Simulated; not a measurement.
The structure below was handed to an optimiser as a first guess. Ge2O4, start arrangement: chair, atoms in the order Ge-O-O-O-Ge-O.

```xyz
6

Ge     1.5975     0.0000     0.2889
O      0.7988     1.3835    -0.2889
O     -0.7988     1.3835     0.2889
O     -1.5975     0.0000    -0.2889
Ge    -0.7988    -1.3835     0.2889
O      0.7988    -1.3835    -0.2889
```
Charge 0, spin multiplicity 1.

Task: Where does a relaxation with B3LYP (VWN5)-D3(BJ)/def2-TZVP, restricted take it?

Result: After 9 energy evaluations the energy has fallen by 294.7 kJ/mol and the atoms rearrange to a network that is three-dimensional, 6 bonds (2 Ge with 2 neighbours, 4 O with 2 neighbours). Against the start: No longer counted as bonds: Ge1–Ge5 (2.77 → 3.24 Å). Newly counted as bonds: O2–O3 (1.70 → 1.44 Å), O3–O4 (1.70 → 1.44 Å). The end point (Cs): minimum.

Final geometry:
```xyz
6

Ge     1.8270     0.0734    -0.1119
O      0.5520     1.3999    -0.2894
O     -0.6569     1.1378     0.4472
O     -1.4883     0.2219    -0.2894
Ge    -0.9770    -1.5455    -0.1119
O      0.7433    -1.2874     0.3555
```

The multiplicity was held at 1; other spin states were not compared, and one may lie lower. Bonds are judged by distance (1.2 times the sum of covalent radii, 1.32 for bridging hydrogen, 1.5 where pieces are held stiffly; atoms across a flat four-ring of two O, N, S or halogen bridges, and doubly bridged s-block atoms, are not joined).
